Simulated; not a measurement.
`C=C[SiH2][SnH3]` + `[SiH3]S` → `[SiH3][S][SnH3]` + `C=C[SiH3]`  (cleavage of the Sn–Si bond)

Computed with an electronic-structure code on PBE0-D4/def2-TZVP structures; ΔE is electronic, products minus reactants. CCSD(T)/CBS adds triple-zeta CCSD(T) − MP2 to the extrapolated MP2 energy (def2 sets, frozen cores). Elements past krypton have def2 core potentials. For Sn outer-core shells are correlated without core-valence functions, which leaves a few kJ/mol of doubt a bond. One conformer a species, not always the lowest.

```csv
species,CCSD(T)/CBS(def2) energy (Eh)
`C=C[SiH2][SnH3]`,-583.98195
`[SiH3]S`,-689.27336
`[SiH3][S][SnH3]`,-904.51038
`C=C[SiH3]`,-368.76077
```

Problem. Work out ΔE.

Solution. ΔE = (-904.51038) + (-368.76077) − (-583.98195) − (-689.27336) = -0.01584 Eh = -0.43 eV.

Largest T1 diagnostic among the species: 0.013.

From PBE to PBE0 (25 % exact exchange), in def2-TZVPP and without D4, ΔE moves by −0.04 eV. In def2-TZVPP, CCSD(T) changes the Hartree–Fock value by +0.12 eV (the triples alone add −0.00 eV) and MP2 changes it by +0.07 eV.

Wall-clock times of runs on species here (6 to 12 atoms): PBE0-D4/def2-TZVPP single point (4 runs), 1.9 to 4.8 s each on 2 to 4 threads; PBE0-D4/def2-TZVP vibrational analysis (3 runs), 28 s to 2.8 min each on 2 threads. They ran on Arm Neoverse V1 or Intel Xeon 6975P-C (where recorded). Some hosts were shared, and the program was a development build.
